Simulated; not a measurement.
Compare A (`C[C@H]1[SiH2][C@@H]1Cl`) with its isomer B (`CC1(Cl)C[SiH2]1`).

Isolated molecules relaxed with PBE0-D4/def2-TZVP; ΔE leaves out vibrations. CCSD(T)/CBS is the MP2 limit (def2-TZVPP, def2-QZVPP) plus CCSD(T) − MP2 in def2-TZVPP, frozen cores. Functionals use def2-TZVPP. B3LYP here is the variant with VWN-RPA as its local correlation; programs differ in this.

Q: Which isomer does CCSD(T)/CBS put lower? Give the gap. (An estimate is asked.)

A: the program gave: B, by 11.8 kJ/mol.

Q: Give E(B) − E(A) in kJ/mol with MP2/def2-TZVPP, PBE0-D4, PBE-D4, r2SCAN-D4, B3LYP, HF/def2-TZVPP, B2PLYP. (Estimate.)

A: the program gave: MP2/def2-TZVPP -13.2, PBE0-D4 -9.4, PBE-D4 -9.3, r2SCAN-D4 -11.2, B3LYP -7.1, HF/def2-TZVPP -7.0, B2PLYP -9.5. None reverses the order clearly.

Largest T1 diagnostic: 0.011.

In def2-TZVPP, CCSD(T) changes the Hartree–Fock value by −4.2 kJ/mol (the triples alone add −1.0 kJ/mol) and MP2 changes it by −6.2 kJ/mol.

Wall times of runs on species here (12 atoms): PBE-D4/def2-TZVPP single point (2 runs), 2.5 to 3.3 s each; PBE0-D4/def2-TZVP vibrational analysis, 11 min. They ran on 4 threads of Intel Xeon Platinum 8488C (where recorded). Some hosts were shared with other jobs. The program was a development build.
